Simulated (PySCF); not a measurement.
Field gradients from PBE0/pcSseg-1 densities (PySCF, non-relativistic) at GFN2-xTB geometries, isolated species, one conformer each; χzz is the principal value of largest magnitude, with Q(14N) = 0.02044 b, Q(17O) = −0.0256 b, Q(33S) = −0.0678 b. GFN2-xTB bond lengths can be off by several hundredths of an ångström, more for odd bonds, and the gradients follow them. The small basis limits the accuracy of the gradients.

(1) These 14N couplings (χzz in MHz, η) are listed in rising order: (-5.871, 0.13); (-5.580, 0.13); (-5.298, 0.17); (-4.879, 0.42); (1.357, 0.32); (4.324, 0.70). Assign them to: the secondary amine nitrogen of `CNC[SiH2]O`; the aniline-type nitrogen of `C=Cc1ccccc1NC`; N7 (pyrrole-type nitrogen) in `[O:1]=[CH:2][c:3]1[n:4][cH:5][cH:6][n:7]1[SiH3:8]`; N7 (pyridine-type nitrogen) in `[cH:1]1[cH:2][cH:3][c:4](-[n:5]2[cH:6][n:7][n:8][cH:9]2)[cH:10][cH:11]1`; the silicon-bound nitrogen of `CN[Si@H](C)O`; the nitrogen bonded to 2 S of `CCS(=O)(=O)[N-]S(=O)(=O)F`.

(2) Rank these 17O sites by the size of the quadrupole coupling, smallest first.
A. O8 (oxygen bonded to S) in `[N:1]#[C:2][C@@H:3]([CH2:4][CH2:5][F:6])[S:7](=[O:8])(=[O:9])[O-:10]`
B. O2 (ester single-bonded oxygen) in `[CH3:1][O:2][C:3](=[O:4])[c:5]1[cH:6][o:7][c:8]([C:9](=[O:10])[Cl:11])[cH:12]1`
C. The silanol oxygen of `CN[Si@H](C)O`

(3) These 33S couplings (χzz in MHz, η) are listed in rising order: (-39.69, 0.45); (-37.24, 0.73); (-31.75, 0.48); (-7.733, 0.15); (-5.438, 0.31). Assign them to: S3 (sulfonyl sulfur) in `[CH3:1][CH2:2][S:3](=[O:4])(=[O:5])[N-:6][S:7](=[O:8])(=[O:9])[F:10]`; the ring sulfur of `C=Cc1nnsc1C=C`; the ring sulfur of `C=C/C=C\c1cnsn1`; the ring sulfur of `C#CCNc1ccns1`; the sulfonyl sulfur of `N#C[C@@H](CCF)S(=O)(=O)[O-]`.

## Answers

(1) -5.871 MHz, η 0.13: the secondary amine nitrogen of `CNC[SiH2]O`; -5.580 MHz, η 0.13: the aniline-type nitrogen of `C=Cc1ccccc1NC`; -5.298 MHz, η 0.17: N7 (pyridine-type nitrogen) in `[cH:1]1[cH:2][cH:3][c:4](-[n:5]2[cH:6][n:7][n:8][cH:9]2)[cH:10][cH:11]1`; -4.879 MHz, η 0.42: the silicon-bound nitrogen of `CN[Si@H](C)O`; 1.357 MHz, η 0.32: N7 (pyrrole-type nitrogen) in `[O:1]=[CH:2][c:3]1[n:4][cH:5][cH:6][n:7]1[SiH3:8]`; 4.324 MHz, η 0.70: the nitrogen bonded to 2 S of `CCS(=O)(=O)[N-]S(=O)(=O)F`.

(2) A (8.154 MHz), C (9.106 MHz), B (10.31 MHz).

(3) -39.69 MHz, η 0.45: the ring sulfur of `C=C/C=C\c1cnsn1`; -37.24 MHz, η 0.73: the ring sulfur of `C#CCNc1ccns1`; -31.75 MHz, η 0.48: the ring sulfur of `C=Cc1nnsc1C=C`; -7.733 MHz, η 0.15: the sulfonyl sulfur of `N#C[C@@H](CCF)S(=O)(=O)[O-]`; -5.438 MHz, η 0.31: S3 (sulfonyl sulfur) in `[CH3:1][CH2:2][S:3](=[O:4])(=[O:5])[N-:6][S:7](=[O:8])(=[O:9])[F:10]`.

All sites together:

```
nucleus                                                                                                               site  Vzz (au)     η  χzz (MHz)
    14N                                                                         the secondary amine nitrogen of CNC[SiH2]O    -1.222  0.13     -5.871
    14N                                                                         the aniline-type nitrogen of C=Cc1ccccc1NC    -1.162  0.13     -5.580
    14N                                    N7 (pyrrole-type nitrogen) in [O:1]=[CH:2][c:3]1[n:4][cH:5][cH:6][n:7]1[SiH3:8]     0.283  0.32      1.357
    14N             N7 (pyridine-type nitrogen) in [cH:1]1[cH:2][cH:3][c:4](-[n:5]2[cH:6][n:7][n:8][cH:9]2)[cH:10][cH:11]1    -1.103  0.17     -5.298
    14N                                                                         the silicon-bound nitrogen of CN[Si@H](C)O    -1.016  0.42     -4.879
    14N                                                            the nitrogen bonded to 2 S of CCS(=O)(=O)[N-]S(=O)(=O)F     0.900  0.70      4.324
    17O  O2 (ester single-bonded oxygen) in [CH3:1][O:2][C:3](=[O:4])[c:5]1[cH:6][o:7][c:8]([C:9](=[O:10])[Cl:11])[cH:12]1     1.714  0.40     -10.31
    17O                    O8 (oxygen bonded to S) in [N:1]#[C:2][C@@H:3]([CH2:4][CH2:5][F:6])[S:7](=[O:8])(=[O:9])[O-:10]     1.356  0.29     -8.154
    17O                                                                                 the silanol oxygen of CN[Si@H](C)O     1.514  0.44     -9.106
    33S                       S3 (sulfonyl sulfur) in [CH3:1][CH2:2][S:3](=[O:4])(=[O:5])[N-:6][S:7](=[O:8])(=[O:9])[F:10]     0.341  0.31     -5.438
    33S                                                                                   the ring sulfur of C=Cc1nnsc1C=C     1.993  0.48     -31.75
    33S                                                                                 the ring sulfur of C=C/C=C\c1cnsn1     2.491  0.45     -39.69
    33S                                                                                    the ring sulfur of C#CCNc1ccns1     2.338  0.73     -37.24
    33S                                                                 the sulfonyl sulfur of N#C[C@@H](CCF)S(=O)(=O)[O-]     0.485  0.15     -7.733
```

Timing: 11 timed runs behind this (PBE0/pcSseg-1 NMR shielding; inputs of 14 to 21 atoms) needed 26 s to 3.6 min of wall time each (median 43 s), on one thread of various AMD EPYC, Arm Neoverse and Intel Xeon processors (where recorded). Some hosts were shared with other jobs, which can slow a run.
